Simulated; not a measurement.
Pu2+, 92 electrons, occupied as [Rn] 5f6.

All-electron calculation, scalar-relativistic Kohn-Sham, exchange-only LDA, spin-unpolarised, spherical densities, finite nucleus; Fermi nuclear charge, rms radius 5.8948 fm. Program: a radial shooting solver on a logarithmic mesh with Libxc functionals.

Energy parts (eV):
| part | energy |
|---|---|
| total | -803389.26 |
| kinetic | 952000.78 |
| electron-nucleus | -2039928.02 |
| Hartree | 297214.23 |
| exchange | -12676.25 |

Orbitals (lengths in bohr, moments of r in powers of bohr; <r^-3> diverges for s and p1/2; r(90%) holds 90 % of the orbital's charge):
| orbital | occ. | eigenvalue (eV) | r(90%) | <r^-3> |
|---|---|---|---|---|
| 1s | 2 | -122095.4 | 0.0246 | - |
| 2s | 2 | -23029.68 | 0.0868 | - |
| 2p | 6 | -19012.04 | 0.0851 | 52030 |
| 3s | 2 | -5862.405 | 0.211 | - |
| 3p | 6 | -4752.440 | 0.221 | 12720 |
| 3d | 10 | -3815.953 | 0.208 | 1388 |
| 4s | 2 | -1518.886 | 0.443 | - |
| 4p | 6 | -1156.354 | 0.482 | 3385 |
| 4d | 10 | -801.1048 | 0.512 | 337.8 |
| 4f | 14 | -428.2988 | 0.526 | 76.22 |
| 5s | 2 | -348.4489 | 0.902 | - |
| 5p | 6 | -234.6731 | 1.03 | 825.9 |
| 5d | 10 | -117.7550 | 1.23 | 67.45 |
| 5f | 6 | -13.9846 | 2.30 | 6.482 |
| 6s | 2 | -61.1212 | 2.02 | - |
| 6p | 6 | -34.5651 | 2.56 | 126.2 |

The highest occupied level is 5f at -13.985 eV. Summed over all electrons, <r^2> = 57.52 bohr^2, which gives a Langevin (diamagnetic) susceptibility term of -45.6 x 10^-6 cm^3/mol. The density falls to 0.001 e/bohr^3 at r = 3.77 bohr. For comparison, the ionisation energy in NIST's Atomic Spectra Database is 21.1 eV (semi-empirical). In exact Kohn-Sham theory the highest level is minus the ionisation energy, but local and semilocal functionals leave it too shallow, through self-interaction and a potential that decays too fast; potentials with the right tail come closer.

Beside tabulated values, note that spin-unpolarised runs miss the spin-polarisation part of the exchange energy of open shells, and scalar-relativistic runs lack spin-orbit coupling.

Run time: the run behind this needed 0.17 s of wall time on one thread (processor not recorded).
